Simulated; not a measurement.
A set of 12 reactions (substitution), with CCSD(T)/CBS values in kJ/mol:

```
                                                                        reaction    ΔE
  `CC(F)(F)CF` + `[OH][Sn]([OH])([F])[F]` → `C[O][Sn]([OH])([F])[F]` + `FCC(F)F`  91.5
                                      `CC(C)S` + `[Li][SH]` → `[Li][S]C` + `CCS`  47.8
                                        `Cl[CH2][ZnH]` + H–F → `FCCl` + `[ZnH2]`  74.3
                           `OC(F)CF` + `O[SiH2][SeH]` → `FCO[SiH2][SeH]` + `OCF`  33.9
                       `[SiH3]CC[SiH2]Cl` + `C#CO` → `C#COC[SiH3]` + `C[SiH2]Cl`  40.6
                             `C=C[CH2][GeH3]` + `OBS` → `C=CSBO` + `[CH3][GeH3]`  11.8
                                 `CSC(O)S` + `COB(O)OC` → `COB(OC)OC` + `OC(S)S`  50.6
                                         `CSC(O)S` + `BNB` → `BN(B)C` + `OC(S)S`  31.2
                              `CC(=O)CCC=C(C)C` + HCl → `CC(C)=CCl` + `CCC(C)=O`  18.7
                        `C[S][GeH2][CH3]` + `CNC` → `CN(C)C` + `[CH3][GeH2][SH]`   2.5
`C[S][GeH2][CH3]` + `[OH][GeH]([OH])[OH]` → `C[O][GeH]([OH])[OH]` + `C[S][GeH3]`  94.0
                                          `C#CC(O)Cl` + HBr → `OC(Cl)Br` + `C#C`  23.4
```

Calculated with an electronic-structure code (gas phase, PBE0-D4/def2-TZVP geometries, no zero-point term in ΔE). CCSD(T)/CBS is the MP2 limit (def2-TZVPP, def2-QZVPP) plus CCSD(T) − MP2 in def2-TZVPP, frozen cores. This one scheme is used for every species. DFT in def2-TZVPP. Elements past krypton have def2 core potentials. For Br, Ge, Li, Se, Sn outer-core shells are correlated without core-valence functions, which leaves a few kJ/mol of doubt a bond. Scalar relativity is left out up to krypton. One conformer a species, not always the lowest.

(1) Give the mean, mean absolute and largest difference (level minus CCSD(T)/CBS, kJ/mol) for: PBE-D4, r2SCAN-D4, ωB97X-V, PBE, PBE0, HF/def2-TZVPP, MP2/def2-TZVPP, SCS-MP2/def2-TZVPP, CCSD/def2-TZVPP, CCSD(T)/def2-TZVPP, HF/def2-QZVPP, HF/CBS(def2), MP2/CBS(def2), CCSD/CBS(def2). (An estimate is asked.)

The largest T1 diagnostic in the set is 0.016, for `[ZnH2]` (customary mark 0.02).

CCSD(T)/CBS is a level of theory with its own doubt, and the functionals carry their triple-zeta basis error, so these figures describe this set and don't rank the functionals.

Answers

(1) The program gave:
```json
{"level": "PBE-D4", "mean": "-4.9", "mean absolute": "5.5", "largest": "-17.6"}
{"level": "r2SCAN-D4", "mean": "-3.8", "mean absolute": "4.6", "largest": "-19.3"}
{"level": "ωB97X-V", "mean": "-4.6", "mean absolute": "5.1", "largest": "-22.4"}
{"level": "PBE", "mean": "-6.5", "mean absolute": "7.1", "largest": "-20.0"}
{"level": "PBE0", "mean": "-3.9", "mean absolute": "4.9", "largest": "-17.2"}
{"level": "HF/def2-TZVPP", "mean": "-8.9", "mean absolute": "11.4", "largest": "-35.7"}
{"level": "MP2/def2-TZVPP", "mean": "2.0", "mean absolute": "2.7", "largest": "6.4"}
{"level": "SCS-MP2/def2-TZVPP", "mean": "-2.0", "mean absolute": "2.7", "largest": "-7.7"}
{"level": "CCSD/def2-TZVPP", "mean": "-1.9", "mean absolute": "4.1", "largest": "-11.3"}
{"level": "CCSD(T)/def2-TZVPP", "mean": "-1.7", "mean absolute": "3.3", "largest": "-9.2"}
{"level": "HF/def2-QZVPP", "mean": "-9.1", "mean absolute": "11.6", "largest": "-34.7"}
{"level": "HF/CBS(def2)", "mean": "-9.2", "mean absolute": "11.6", "largest": "-34.6"}
{"level": "MP2/CBS(def2)", "mean": "3.7", "mean absolute": "4.1", "largest": "12.4"}
{"level": "CCSD/CBS(def2)", "mean": "-0.2", "mean absolute": "0.9", "largest": "2.4"}
```

Wall times of runs on species here (2 to 23 atoms): PBE-D4/def2-TZVPP single point (45 runs), 0.2 to 4.5 s each on 2 to 4 threads, plus one NVIDIA H100 GPU for 3 of the runs; r2SCAN-D4/def2-TZVPP single point (45 runs), 0.5 to 7.5 s each on 2 to 4 threads, plus one NVIDIA H100 GPU for 3 of the runs; wB97X-V/def2-TZVPP single point (45 runs), 0.4 to 11 s each on 2 to 4 threads, plus one NVIDIA H100 GPU for 3 of the runs; PBE0-D4/def2-TZVP relaxation (44 runs), 0.65 to 91 s each on 2 to 4 threads, plus one NVIDIA H100 GPU for 4 of the runs; MP2/def2-QZVPP single point (33 runs), 4.2 to 37 s each on 2 to 4 threads, plus one NVIDIA H100 GPU for 4 of the runs; PBE0-D4/def2-TZVP vibrational analysis (39 runs), 1.2 s to 3.4 min each on 2 to 4 threads, plus one NVIDIA H100 GPU for 2 of the runs. They ran on various AMD EPYC, Arm Neoverse and Intel Xeon processors (where recorded). Some hosts and some GPUs were shared, and the program was a development build.
